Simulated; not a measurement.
Reactions of C$_{2}$H$_{7}$NOSn, SMILES `N=C(O)[CH2][SnH3]`.

Gas-phase electronic energies from the program, PBE0-D4/def2-TZVP geometries. CBS: MP2 limit from def2 TZ/QZ plus the TZ coupled-cluster correction, frozen cores. This one scheme is used for every species. Elements past krypton have def2 core potentials. For Br, Sn outer-core shells are correlated without core-valence functions, which leaves a few kJ/mol of doubt a bond. Scalar relativity is left out up to krypton. Each species was taken in one conformer, which may not be the lowest.

Task: Order these by ΔE at CCSD(T)/CBS, lowest first. (Best estimate.)
A. `N=C(O)[CH2][SnH3]` + H₂ → `CC(=N)O` + `[SnH4]`
B. `N=C(O)[CH2][SnH3]` + `BC(=C)Br` → `B[C](=C)[SnH3]` + `N=C(O)CBr`
C. `N=C(O)[CH2][SnH3]` + `CO[SiH2]S` → `CO[SiH2][SnH3]` + `N=C(O)CS`
D. `N=C(O)[CH2][SnH3]` → `[CH3][SnH2][O]C=N`
E. `N=C(O)[CH2][SnH3]` + `NC(F)[SiH2]Cl` → `N[CH](F)[SnH3]` + `N=C(O)C[SiH2]Cl`

Result: D (-10.0 kcal/mol), A (-6.9 kcal/mol), E (+0.8 kcal/mol), B (+4.7 kcal/mol), C (+20.2 kcal/mol).

Largest T1 diagnostic: 0.014, for `[CH3][SnH2][O]C=N`.

Wall-clock times of runs on species here: PBE0-D4/def2-TZVP vibrational analysis (6 runs), 0.15 s to 4 min each. They ran on 2 to 4 threads of various AMD EPYC, Arm Neoverse and Intel Xeon processors (where recorded), plus one NVIDIA H100 GPU for one of the runs. Some shared hosts and GPUs; development build.
